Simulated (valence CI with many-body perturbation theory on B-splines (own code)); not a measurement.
E1 transitions of Bh²⁴⁺

Method: configuration interaction combined with many-body perturbation theory (CI+MBPT): five valence electrons over a frozen Dirac-Fock core [Xe] 4f14 5d10, radial functions for each j: 7 s, 7 p, 7 d, 7 f, 4 g, 2 h, with the one-electron correlation potential Σ1 (screened to all orders), the two-electron term Σ2, the three-electron term Σ3, Breit, model QED; selected single and double excitations, second order for the rest, scaled by the run's own slope (own B-spline code, finite nucleus).

No measured levels were compared; by estimate terms of the open shell hold to a few per cent of their energy, and close levels can change places; configurations with another count of f electrons can be misplaced by thousands of cm⁻¹. Among the levels kept, up to 1000 cm⁻¹ of a level comes from second order outside the variational space, and about a tenth of that is noise between levels of different J, which matters for small intervals. The start configuration was taken from a lighter ion of the sequence.

Lines 1 to 50 of 554 in falling wavelength, among levels below 245700 cm⁻¹, chosen from the strongest by gf and those to the six lowest levels. Wavelengths and rates use the calculated energies, so an error of 2000 cm⁻¹ moves a line at 3910 Å by 7.8 % and its rate by three times that or more. Electric multipoles are in the length gauge, E1 and E2 with the static RPA response of the core. Weak lines are less certain than strong ones. Lines between different terms over intervals too small for the method are left out, as are lines whose strength nearly cancels. Where a level lies close to another of its J and parity, the split of strength between their lines is uncertain. The highest levels of a list are the least certain.

Levels are named by their leading jj configuration (3d3/2^4 stands for four electrons in 3d with j = 3/2), which in mixed levels can hold well under half, so a name can repeat and another be missing. Letters in brackets count levels of one name in rising energy.

| λ vac (Å) | Upper | Lower | A (s⁻¹) | S (a.u.) |
| --- | --- | --- | --- | --- |
| 3910 | (5f5/2^3 5f7/2 6s) J=15/2 [b] | (5f5/2 5f7/2^2 6s^2) J=15/2 | 2.17e+03 | 1.02e-03 |
| 3426 | (5f5/2^5) J=5/2 | (5f5/2^3 5f7/2 6s) J=5/2 [c] | 8.76e+03 | 1.04e-03 |
| 3405 | (5f5/2^2 5f7/2^2 6s) J=9/2 [c] | (5f5/2 5f7/2^2 6s^2) J=7/2 [b] | 4.26e+03 | 8.31e-04 |
| 3281 | (5f5/2^4 5f7/2) J=11/2 [a] | (5f5/2^2 5f7/2^2 6s) J=13/2 [d] | 4.19e+03 | 8.76e-04 |
| 2968 | (5f5/2^4 5f7/2) J=13/2 | (5f5/2^2 5f7/2^2 6s) J=13/2 [d] | 4.05e+03 | 7.32e-04 |
| 2960 | (5f5/2^2 5f7/2^2 6s) J=17/2 [c] | (5f7/2^3 6s^2) J=15/2 | 2.37e+03 | 5.46e-04 |
| 2925 | (5f5/2^3 5f7/2 6s) J=7/2 [d] | (5f5/2 5f7/2^2 6s^2) J=9/2 [b] | 7.14e+03 | 7.06e-04 |
| 2762 | (5f5/2^4 5f7/2) J=11/2 [b] | (5f5/2^2 5f7/2^2 6s) J=11/2 [h] | 5.40e+03 | 6.74e-04 |
| 2647 | (5f5/2^2 5f7/2^2 6s) J=7/2 [d] | (5f5/2 5f7/2^2 6s^2) J=7/2 [b] | 8.15e+03 | 5.96e-04 |
| 2634 | (5f5/2^2 5f7/2^2 6s) J=7/2 [g] | (5f7/2^3 6s^2) J=9/2 | 7.04e+03 | 5.08e-04 |
| 2507 | (5f5/2^3 5f7/2 6s) J=7/2 [b] | (5f5/2^2 5f7/2 6s^2) J=5/2 [b] | 1.65e+04 | 1.03e-03 |
| 2469 | (5f5/2^3 5f7/2 6s) J=9/2 [a] | (5f5/2^2 5f7/2 6s^2) J=7/2 [a] | 1.05e+04 | 7.82e-04 |
| 2432 | (5f5/2^2 5f7/2^2 6s) J=13/2 [a] | (5f5/2 5f7/2^2 6s^2) J=11/2 [a] | 1.52e+04 | 1.51e-03 |
| 2392 | (5f5/2^4 5f7/2) J=11/2 [b] | (5f5/2^2 5f7/2^2 6s) J=11/2 [g] | 5.46e+03 | 4.42e-04 |
| 2390 | (5f5/2^2 5f7/2^2 6s) J=9/2 [e] | (5f5/2 5f7/2^2 6s^2) J=7/2 [b] | 1.42e+04 | 9.58e-04 |
| 2376 | (5f5/2^2 5f7/2^2 6s) J=9/2 [f] | (5f5/2 5f7/2^2 6s^2) J=7/2 [b] | 1.05e+04 | 6.97e-04 |
| 2376 | (5f5/2^2 5f7/2^2 6s) J=19/2 [a] | (5f5/2 5f7/2^2 6s^2) J=17/2 | 7.60e+03 | 1.01e-03 |
| 2357 | (5f5/2^2 5f7/2^2 6s) J=9/2 [f] | (5f5/2 5f7/2^2 6s^2) J=9/2 [c] | 6.70e+03 | 4.33e-04 |
| 2351 | (5f5/2^4 5f7/2) J=9/2 [b] | (5f5/2^2 5f7/2^2 6s) J=7/2 [d] | 7.76e+03 | 4.98e-04 |
| 2236 | (5f5/2^2 5f7/2^2 6s) J=17/2 [b] | (5f5/2 5f7/2^2 6s^2) J=17/2 | 5.24e+03 | 5.20e-04 |
| 2159 | (5f5/2^4 5f7/2) J=11/2 [a] | (5f5/2^3 5f7/2 6s) J=11/2 [d] | 7.91e+03 | 4.72e-04 |
| 2124 | (5f5/2^4 6s) J=3/2 | (5f5/2^3 6s^2) J=5/2 | 2.64e+04 | 4.98e-04 |
| 2086 | (5f5/2^3 5f7/2 6s) J=7/2 [a] | (5f5/2^2 5f7/2 6s^2) J=7/2 [a] | 2.12e+04 | 7.58e-04 |
| 2075 | (5f5/2^4 5f7/2) J=15/2 | (5f5/2^2 5f7/2^2 6s) J=13/2 [b] | 1.06e+04 | 7.51e-04 |
| 2065 | (5f5/2^2 5f7/2^2 6s) J=9/2 [b] | (5f5/2 5f7/2^2 6s^2) J=9/2 [b] | 1.65e+04 | 7.15e-04 |
| 2028 | (5f5/2 5f7/2^3 6s) J=15/2 [a] | (5f7/2^3 6s^2) J=15/2 | 1.34e+04 | 8.83e-04 |
| 2011 | (5f5/2^2 5f7/2^2 6s) J=5/2 [e] | (5f5/2 5f7/2^2 6s^2) J=5/2 [b] | 2.07e+04 | 4.99e-04 |
| 2002 | (5f5/2^3 5f7/2 6s) J=9/2 [a] | (5f5/2^2 5f7/2 6s^2) J=9/2 [a] | 1.26e+04 | 4.99e-04 |
| 1988 | (5f5/2^3 5f7/2 6s) J=7/2 [a] | (5f5/2^2 5f7/2 6s^2) J=5/2 [a] | 1.26e+04 | 3.90e-04 |
| 1983 | (5f5/2^3 5f7/2^2) J=9/2 | (5f5/2^2 5f7/2^2 6s) J=7/2 [e] | 1.63e+04 | 6.29e-04 |
| 1956 | (5f5/2^4 6s) J=5/2 | (5f5/2^3 6s^2) J=5/2 | 5.27e+03 | 1.17e-04 |
| 1956 | (5f5/2^2 5f7/2^2 6s) J=17/2 [a] | (5f5/2 5f7/2^2 6s^2) J=15/2 | 6.59e+03 | 4.38e-04 |
| 1933 | (5f5/2^2 5f7/2^2 6s) J=7/2 [g] | (5f5/2 5f7/2^2 6s^2) J=9/2 [c] | 1.26e+04 | 3.58e-04 |
| 1926 | (5f5/2^2 5f7/2^2 6s) J=5/2 [l] | (5f7/2^3 6s^2) J=5/2 | 2.84e+04 | 6.02e-04 |
| 1908 | (5f5/2^2 5f7/2^2 6s) J=17/2 [c] | (5f5/2 5f7/2^2 6s^2) J=17/2 | 1.18e+04 | 7.27e-04 |
| 1901 | (5f5/2^3 5f7/2^2) J=9/2 | (5f5/2^2 5f7/2^2 6s) J=9/2 [e] | 1.79e+04 | 6.08e-04 |
| 1900 | (5f5/2 5f7/2^3 6s) J=17/2 [a] | (5f7/2^3 6s^2) J=15/2 | 1.50e+04 | 9.13e-04 |
| 1880 | (5f5/2^3 5f7/2 6s) J=9/2 [c] | (5f5/2^2 5f7/2 6s^2) J=9/2 [b] | 3.17e+04 | 1.04e-03 |
| 1870 | (5f5/2^2 5f7/2^2 6s) J=5/2 [g] | (5f5/2 5f7/2^2 6s^2) J=7/2 [b] | 2.02e+04 | 3.91e-04 |
| 1863 | (5f5/2^3 5f7/2 6s) J=11/2 [c] | (5f5/2^2 5f7/2 6s^2) J=11/2 [b] | 4.65e+04 | 1.78e-03 |
| 1860 | (5f5/2^3 5f7/2 6s) J=17/2 | (5f5/2^2 5f7/2 6s^2) J=15/2 | 9.42e+03 | 5.39e-04 |
| 1839 | (5f5/2^2 5f7/2^2 6s) J=5/2 [i] | (5f5/2 5f7/2^2 6s^2) J=7/2 [c] | 2.87e+04 | 5.29e-04 |
| 1824 | (5f5/2^3 5f7/2 6s) J=5/2 [a] | (5f5/2^2 5f7/2 6s^2) J=5/2 [a] | 1.90e+04 | 3.42e-04 |
| 1812 | (5f5/2^2 5f7/2^2 6s) J=11/2 [i] | (5f5/2 5f7/2^2 6s^2) J=9/2 [c] | 1.19e+04 | 4.19e-04 |
| 1780 | (5f5/2^2 5f7/2^2 6s) J=17/2 [d] | (5f7/2^3 6s^2) J=15/2 | 8.71e+03 | 4.36e-04 |
| 1773 | (5f5/2^4 5f7/2) J=11/2 [a] | (5f5/2^3 5f7/2 6s) J=13/2 [c] | 1.48e+04 | 4.89e-04 |
| 1760 | (5f5/2 5f7/2^3 6s) J=13/2 [c] | (5f7/2^3 6s^2) J=11/2 | 1.77e+04 | 6.65e-04 |
| 1758 | (5f5/2^4 5f7/2) J=15/2 | (5f5/2^2 5f7/2^2 6s) J=17/2 [a] | 1.20e+04 | 5.17e-04 |
| 1732 | (5f5/2^2 5f7/2^2 6s) J=7/2 [j] | (5f5/2 5f7/2^2 6s^2) J=7/2 [c] | 5.31e+04 | 1.09e-03 |
| 1727 | (5f5/2 5f7/2^3 6s) J=11/2 [a] | (5f7/2^3 6s^2) J=9/2 | 2.41e+04 | 7.35e-04 |

The calculation behind this took 31 min of wall time on one thread of Intel Xeon at 2.3 GHz. The host was shared with other jobs.
